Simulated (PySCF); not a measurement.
C2ClO2Pt, charge +1, singlet, geometry from GFN2-xTB of the parent state (such geometries of metal compounds can be far from the true shape) (the multiplicity is a formal guess) (core potentials on Pt); DF-PBE0/def2-SVP (PySCF).

Input for PySCF:
```python
from pyscf import gto, scf, dft

mol = gto.M(
    atom='''
Pt    0.00371783   -0.11568907    0.14753649
Cl   -1.93109576   -0.88150464   -0.35251612
O    -0.03880260    1.92335380   -1.90394946
C    -0.07715069    1.69516656   -0.78325718
O     2.83352493   -0.13392077    1.20667018
C     1.77396054   -0.07952286    0.79378428
''',
    basis='def2-svp',
    ecp={'Pt': 'def2-svp'},
    charge=1,
    verbose=4,
)

mf = dft.RKS(mol)
mf.xc = 'pbe0'
mf = mf.density_fit(auxbasis='def2-universal-jkfit')
mf.kernel()
```

It wrote (shortened):

```
PySCF version 2.14.0

[INPUT] verbose = 4
[INPUT] num. atoms = 6
[INPUT] num. electrons = 62
[INPUT] charge = 1
[INPUT] spin (= nelec alpha-beta = 2S) = 0
[INPUT] symmetry False subgroup None
[INPUT] Mole.unit = angstrom
[INPUT] Symbol           X                Y                Z      unit          X                Y                Z       unit  Magmom
[INPUT]  1 Pt     0.003717830000  -0.115689070000   0.147536490000 AA    0.007025680478  -0.218620657906   0.278803559480 Bohr   0.0
[INPUT]  2 Cl    -1.931095760000  -0.881504640000  -0.352516120000 AA   -3.649242106709  -1.665802347133  -0.666158921294 Bohr   0.0
[INPUT]  3 O     -0.038802600000   1.923353800000  -1.903949460000 AA   -0.073326286921   3.634611922641  -3.597943034414 Bohr   0.0
[INPUT]  4 C     -0.077150690000   1.695166560000  -0.783257180000 AA   -0.145793674421   3.203400533921  -1.480141555299 Bohr   0.0
[INPUT]  5 O      2.833524930000  -0.133920770000   1.206670180000 AA    5.354586084827  -0.253073577691   2.280276162880 Bohr   0.0
[INPUT]  6 C      1.773960540000  -0.079522860000   0.793784280000 AA    3.352299576386  -0.150276426042   1.500034891185 Bohr   0.0

nuclear repulsion = 320.683836948484
number of shells = 44
number of NR pGTOs = 189
number of NR cGTOs = 106
basis = def2-svp
ecp = {'Pt': 'def2-svp'}

******** <class 'pyscf.df.df_jk.DFRKS'> ********
method = DFRKS
initial guess = minao
damping factor = 0
level_shift factor = 0
DIIS = <class 'pyscf.scf.diis.CDIIS'>
diis_start_cycle = 1
diis_space = 8
diis_damp = 0
SCF conv_tol = 1e-09
SCF conv_tol_grad = None
SCF max_cycles = 50
direct_scf = False
XC library pyscf.dft.libxc version 7.1.2
    S. Lehtola, C. Steigemann, M. J. T. Oliveira, and M. A. L. Marques,  SoftwareX 7, 1–5 (2018)
XC functionals = pbe0
    C. Adamo and V. Barone,  J. Chem. Phys. 110, 6158 (1999)
    M. Ernzerhof and G. E. Scuseria,  J. Chem. Phys. 110, 5029 (1999)
radial grids:
    Treutler-Ahlrichs [JCP 102, 346 (1995); DOI:10.1063/1.469408] (M4) radial grids

becke partition: Becke, JCP 88, 2547 (1988); DOI:10.1063/1.454033
pruning grids: <function nwchem_prune>
grids dens level: 3
symmetrized grids: False
atomic radii adjust function: <function treutler_atomic_radii_adjust>
small_rho_cutoff = 0
Set gradient conv threshold to 3.16228e-05
Initial guess from minao.
tot grids = 99592
******** <class 'pyscf.df.df.DF'> ********
auxbasis = def2-universal-jkfit
init E= -794.568238919073
  HOMO = -0.666524517262962  LUMO = -0.607451992526364  gap/eV = 1.60745
cycle= 1 E= -804.617328371809  delta_E=  -10  |g|=  1.4  |ddm|= 8.55
  HOMO = -0.312621874239708  LUMO = -0.198659708557593  gap/eV = 3.10107
cycle= 2 E= -793.237360655049  delta_E= 11.4  |g|=  5.7  |ddm|= 5.68
  HOMO = -0.512109136858004  LUMO = -0.411645593962876  gap/eV = 2.73375
cycle= 3 E= -804.984597865073  delta_E= -11.7  |g|= 0.978  |ddm|= 4.98
  HOMO = -0.493885752373638  LUMO = -0.402113405299668  gap/eV = 2.49725
cycle= 4 E= -805.104404553762  delta_E= -0.12  |g|= 0.626  |ddm|= 0.949
  HOMO = -0.508619603828803  LUMO = -0.423040750135634  gap/eV = 2.32872
cycle= 5 E= -805.175983776721  delta_E= -0.0716  |g|= 0.132  |ddm|= 0.467
  HOMO = -0.51916191643262  LUMO = -0.412646813050188  gap/eV = 2.89842
cycle= 6 E= -805.178973167991  delta_E= -0.00299  |g|= 0.0897  |ddm|= 0.275
  HOMO = -0.511300163180579  LUMO = -0.411326587125212  gap/eV = 2.72042
cycle= 7 E= -805.181205808636  delta_E= -0.00223  |g|= 0.0218  |ddm|= 0.132
  HOMO = -0.513753885965859  LUMO = -0.412673028075218  gap/eV = 2.75055
cycle= 8 E= -805.181313702532  delta_E= -0.000108  |g|= 0.0112  |ddm|= 0.0294
  HOMO = -0.514238187211164  LUMO = -0.412765170217796  gap/eV = 2.76122
cycle= 9 E= -805.181345110567  delta_E= -3.14e-05  |g|= 0.00352  |ddm|= 0.012
  HOMO = -0.514293025922835  LUMO = -0.412550477072131  gap/eV = 2.76856
cycle= 10 E= -805.181345681308  delta_E= -5.71e-07  |g|= 0.00409  |ddm|= 0.00732
  HOMO = -0.514142239375796  LUMO = -0.412540981802366  gap/eV = 2.76471
cycle= 11 E= -805.181348920722  delta_E= -3.24e-06  |g|= 0.000297  |ddm|= 0.00287
  HOMO = -0.514172848471594  LUMO = -0.412541812866152  gap/eV = 2.76552
cycle= 12 E= -805.181348987336  delta_E= -6.66e-08  |g|= 0.000156  |ddm|= 0.00114
  HOMO = -0.514169650846522  LUMO = -0.41254454227041  gap/eV = 2.76536
cycle= 13 E= -805.181349003739  delta_E= -1.64e-08  |g|= 0.000105  |ddm|= 0.000587
  HOMO = -0.514170353054817  LUMO = -0.412544207339636  gap/eV = 2.76539
cycle= 14 E= -805.181349008206  delta_E= -4.47e-09  |g|= 4.53e-05  |ddm|= 0.000226
  HOMO = -0.514169882427775  LUMO = -0.412538809699882  gap/eV = 2.76552
cycle= 15 E= -805.181349010065  delta_E= -1.86e-09  |g|= 3.06e-05  |ddm|= 0.000288
  HOMO = -0.514166847917282  LUMO = -0.412539127072222  gap/eV = 2.76543
cycle= 16 E= -805.181349010348  delta_E= -2.83e-10  |g|= 1.6e-05  |ddm|= 6.34e-05
  HOMO = -0.514172066807073  LUMO = -0.412541621165317  gap/eV = 2.76551
Extra cycle  E= -805.181349010218  delta_E= 1.3e-10  |g|= 3.12e-05  |ddm|= 7.29e-05
converged SCF energy = -805.181349010218
```
